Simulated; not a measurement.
Results of a calculation; reference values are marked as such.
Neutral rutherfordium, 104 electrons, occupied as [Rn] 5f14 6d2 7d2 (not the ground configuration). Level of theory: Dirac Kohn-Sham, PBEsol, spin-unpolarised, spherical densities, finite nucleus; open shells are shared between the two j in proportion to 2j + 1; Fermi nuclear charge, rms radius 5.95 fm (estimated from 0.836 A^(1/3) + 0.57 fm) (a radial shooting solver on a logarithmic mesh with Libxc functionals).

Spin-orbit splittings of the eigenvalues, e(l+1/2) - e(l-1/2), with zeta = 2 splitting/(2l+1) and mean radii in bohr:

shell  occ.  splitting (eV)  zeta (eV)  <r> j=l-1/2  <r> j=l+1/2
2p        6            7188       4792      0.03663      0.04864
3p        6            1708       1139       0.1130       0.1344
3d       10           317.4      127.0       0.1151       0.1211
4p        6           471.9      314.6       0.2576       0.2978
4d       10           81.66      32.66       0.2904       0.3016
4f       14           23.20      6.630       0.2827       0.2880
5p        6           126.7      84.49       0.5389       0.6223
5d       10           18.51      7.403       0.6730       0.7007
5f       14           2.988     0.8536       0.9286       0.9585
6p        6           20.48      13.65        1.260        1.531
6d        2           1.184     0.4735        2.281        2.439
7p        0           1.893      1.262        3.696        4.595
7d        2         0.08207    0.03283        8.085        8.344

Timing: the run behind this took 0.23 s of wall time on one thread (processor not recorded).
